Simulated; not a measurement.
**Energy profile**

The step: BH₃O₃ ([OH][B]([OH])[OH]) + CH₄ → CH₅BO₂ ([CH3][B]([OH])[OH]) + H₂O; bonds formed: B1–C6, O2–H5; bonds broken: B1–O2, H5–C6 (atoms numbered as in the saddle structure below).

```
12
angstrom
B -0.0959 -0.4824 0.2378
O 1.4582 -0.6141 -0.1098
O -0.3552 -0.5263 1.6036
O -0.8403 -1.3368 -0.5787
H 0.8856 0.3725 -0.4906
C -0.2425 1.2201 -0.4204
H 1.5357 -1.2792 -0.8040
H 0.3392 -0.1413 2.1387
H -1.4140 -1.8912 -0.0465
H 0.2006 2.0309 0.1626
H -0.1608 1.4457 -1.4891
H -1.3104 1.2022 -0.2037
```

Electronic energies by CCSD(T) at an estimated basis limit (MP2 extrapolated from triple and quadruple zeta, plus CCSD(T) − MP2 in triple zeta), on PBE0-D4/def2-TZVP structures; CH₇BO₃, closed shell; no counterpoise correction. Computed with an electronic-structure code (basis: def2-TZVPP and def2-QZVPP); correlated methods freeze the cores. Extrapolation: Hartree–Fock as exp(−7.88 √X), correlation as X^−2.97.

(1) Give the profile in kJ/mol, counted from the separated reactants. (To be estimated.)

The T1 diagnostic stays at or below 0.012.

## Answers

(1) By the calculation:
```
                                                                                                                       point  kJ/mol
  separated: BH₃O₃ (linked as [OH][B]([OH])[OH]; B1, O2, O3, O4, H7, H8, H9; singlet) + CH₄ (H5, C6, H10, H11, H12; singlet)     0.0
                                                                                                             start structure    -4.5
                                                                                                                      saddle   285.6
                                                                                                               end structure    99.1
separated: CH₅BO₂ (linked as [CH3][B]([OH])[OH]; B1, O3, O4, C6, H8, H9, H10, H11, H12; singlet) + H₂O (O2, H5, H7; singlet)   120.4
```

For scale, one of the runs: CCSD(T)/def2-TZVPP, 253 basis functions, launched by `dft run in.yaml --threads 8 --pin off --events-out ev --progress --plain --max-ram 19148MiB`. The run took 29 s on 8 CPU threads of an AMD EPYC 9R45 (shared host), with 6.2 GiB of host memory at its peak.
